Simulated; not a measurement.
`[SeH][SeH]` + `C=CC=[Se]` → `C=CC(=[Se])[SeH]` + H₂Se at 400 K and 1 bar (formal exchange of groups at the Se–Se bond).

Gas-phase electronic energies from the program, PBE0-D4/def2-TZVP geometries. CCSD(T)/CBS adds triple-zeta CCSD(T) − MP2 to the extrapolated MP2 energy (def2 sets, frozen cores). For Se outer-core shells are correlated without core-valence functions, which leaves a few kJ/mol of doubt a bond. Scalar relativity is left out up to krypton. Each species was taken in one conformer, which may not be the lowest.

```json
{"species": "`[SeH][SeH]`", "CCSD(T)/CBS energy (Eh)": "-4802.61264", "H − E (kJ/mol)": "59.8", "S (J/(mol·K))": "294.4"}
{"species": "`C=CC=[Se]`", "CCSD(T)/CBS energy (Eh)": "-2517.21565", "H − E (kJ/mol)": "177.2", "S (J/(mol·K))": "330.7"}
{"species": "`C=CC(=[Se])[SeH]`", "CCSD(T)/CBS energy (Eh)": "-4917.92433", "H − E (kJ/mol)": "180.2", "S (J/(mol·K))": "388.9"}
{"species": "H₂Se", "CCSD(T)/CBS energy (Eh)": "-2401.89790", "H − E (kJ/mol)": "49.4", "S (J/(mol·K))": "229.5"}
```

H − E and S are ideal-gas, rigid-rotor, harmonic terms from PBE0-D4/def2-TZVP, for one conformer and one mirror image of each species. 1 Eh = 2625.50 kJ/mol, R = 8.31446 J/(mol·K).

Q: By hand: ΔE, ΔH, ΔS and ΔG.

A: ΔE = (-4917.92433) + (-2401.89790) − (-4802.61264) − (-2517.21565) = 0.00606 Eh = 15.9 kJ/mol. Δ(H − E) = 180.2 + 49.4 − 59.8 − 177.2 = -7.4, so ΔH = 8.5 kJ/mol. ΔS = 388.9 + 229.5 − 294.4 − 330.7 = -6.7 J/(mol·K). ΔG = 8.5 − 400 × (-6.7)/1000 = 11.2 kJ/mol.

Q: By hand: the equilibrium constant, and the temperature at which ΔG would vanish if ΔH and ΔS stayed fixed.

A: log₁₀ K = −ΔG/(RT ln 10) = -1.5. ΔH and −TΔS have one sign here, so there is no such temperature.

The number of gas molecules stays the same, so ΔS is small and ΔH decides. A doubt of 5 kJ/mol in ΔE shifts log₁₀ K by 0.7 here. Other conformers and mirror images would add mixing entropy, several J/(mol·K) or more a flexible species. Modes under 60 cm⁻¹, often nearly free rotors, make the harmonic entropy too high. These are equilibria of isolated gas molecules and say nothing of rates. Largest T1 diagnostic: 0.018 (customary marks: 0.02 for closed shells, 0.045 for open ones).

ΔS is within the doubt of such terms, so its sign, and with it that verdict, could turn.

Wall times of runs on species here (3 to 9 atoms): PBE0-D4/def2-TZVP relaxation (4 runs), 3.7 to 55 s each; PBE0-D4/def2-TZVP vibrational analysis (4 runs), 4.5 s to 3.8 min each. They ran on 2 to 4 threads of various AMD EPYC, Arm Neoverse and Intel Xeon processors. The hosts were shared, so the times are rough. The program was a development build.
